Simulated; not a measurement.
Reactions of CH₅AlFNS, SMILES `C[S][Al]([NH2])[F]`.

Gas-phase electronic energies from the program, PBE0-D4/def2-TZVP geometries. CBS: MP2 limit from def2 TZ/QZ plus the TZ coupled-cluster correction, frozen cores. This one scheme is used for every species, atoms too. Functionals use def2-TZVPP. B3LYP here is the variant with VWN-RPA as its local correlation; programs differ in this. No spin–orbit coupling; open shells (•) take unrestricted orbitals. Spin–orbit coupling would lower the free atoms: a little for Al, C, F, S. def2 core potentials past Kr. For Te outer-core shells are correlated without core-valence functions, so the limit isn't a true one: a few kJ/mol of doubt a bond, and 10 to 20 or more in all where bonds break to atoms. One conformer a species, not always the lowest.

```csv
reaction,CCSD/CBS(def2) (kcal/mol),B3LYP-D4 (kcal/mol),MP2/CBS(def2) (kcal/mol),CCSD(T)/CBS(def2) (kcal/mol)
`C[S][Al]([NH2])[F]` → Al• + C• + F• + 5 H• + N• + S•,867.6,876.1,898.9,880.9
`C[S][Al]([NH2])[F]` + H₂Te → `[NH2][Al]([F])[TeH]` + CH₃SH,-3.2,-1.7,-4.2,-3.1
`C[S][Al]([NH2])[F]` + HCl → `[NH2][Al]([F])[Cl]` + CH₃SH,-14.6,-14.0,-14.1,-13.9
`C[S][Al]([NH2])[F]` + HCl → `C[S][Al]([F])[Cl]` + NH₃,-16.9,-16.5,-17.5,-17.0
`C[S][Al]([NH2])[F]` + `O[SiH]` → `CO[SiH]` + `[NH2][Al]([F])[SH]`,6.6,5.1,8.2,6.9
`C[S][Al]([NH2])[F]` + SiH₄ → `C[S][Al]([F])[SiH3]` + NH₃,19.9,19.4,21.2,19.2
```

Largest T1 diagnostic: 0.018, for Al•.

Wall times of runs on species here (2 to 11 atoms): PBE0-D4/def2-TZVPP single point (13 runs), 0.2 to 15 s each; CCSD(T)/def2-TZVPP single point (13 runs), 0.25 s to 3.3 min each. They ran on 2 to 4 threads of various AMD EPYC, Arm Neoverse and Intel Xeon processors (where recorded). Some hosts were shared, so the times are rough. The program was a development build.
